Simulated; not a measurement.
Two structures of CH$_{5}$AlOS, singlet, reached by relaxing down either side of one saddle point (PBE0-D4/def2-TZVP). Energies are electronic, without zero-point energy. Basis: def2-TZVPP and def2-QZVPP; cores frozen in the correlated methods. Extrapolation: Hartree–Fock as exp(−7.88 √X), correlation as X^−2.97. First:

```
9
angstrom
Al -0.0482 -1.2252 -0.2913
S 1.6994 -0.7115 -1.4981
O -0.7797 -0.0041 0.5989
C -0.5574 1.3625 0.7931
H 0.3134 1.7318 0.2371
H -0.6356 -2.6805 -0.2282
H 1.8341 -1.9748 -1.9373
H -0.3928 1.5674 1.8558
H -1.4332 1.9343 0.4700
```

Second:

| atom | x (Å) | y (Å) | z (Å) |
| --- | --- | --- | --- |
| Al1 | -0.4044 | -0.9189 | 0.3711 |
| S2 | 0.9602 | -0.5612 | -1.6834 |
| O3 | -1.5416 | 0.3225 | -0.0524 |
| C4 | -0.6386 | 0.8577 | 0.9773 |
| H5 | 1.0359 | 0.7524 | -1.4104 |
| H6 | -0.4132 | -2.4830 | 0.5609 |
| H7 | 2.2254 | -0.8000 | -1.2916 |
| H8 | -1.1656 | 1.1117 | 1.8996 |
| H9 | -0.0582 | 1.7189 | 0.6287 |

**Question.** Which bonds change from the first to the second?

**Answer.** CH₅AlOS ([CH3][O][AlH][SH]) → CH₃AlO ([CH2]1[O][AlH]1) + H₂S (still joined by a long Al–S bond); bonds formed: Al1–C4, S2–H5; bonds broken: C4–H5; bonds weakened to dative contacts: Al1–S2.

**Question.** Give the saddle point's structure and its height above each. (Judge from chemistry; the value comes from the calculation.)

**Answer.** By the calculation: 3.253 eV above the first and 0.334 eV above the second (CCSD(T) at an estimated basis limit (MP2 extrapolated from triple and quadruple zeta, plus CCSD(T) − MP2 in triple zeta)).
Al1  (-0.410, -0.932, 0.131)
S2  (0.963, -0.322, -1.758)
O3  (-1.641, 0.270, 0.027)
C4  (-0.547, 0.905, 0.748)
H5  (0.838, 0.472, -0.541)
H6  (-0.276, -2.429, 0.579)
H7  (2.099, -0.878, -1.301)
H8  (-0.766, 1.051, 1.810)
H9  (-0.260, 1.863, 0.304)
(Å)

The T1 diagnostic stays at or below 0.016.

Labels in which every atom is bracketed show which atoms are joined, not bond orders.

For scale, one of the runs: CCSD(T)/def2-TZVPP, 216 basis functions, launched by `dft run in.yaml --threads 4 --pin off --events-out ev --progress --plain --max-ram 9574MiB`. Hardware: 4 CPU threads of an Arm Neoverse V2, shared host. Wall time 43 s; peak host memory 3 GiB.
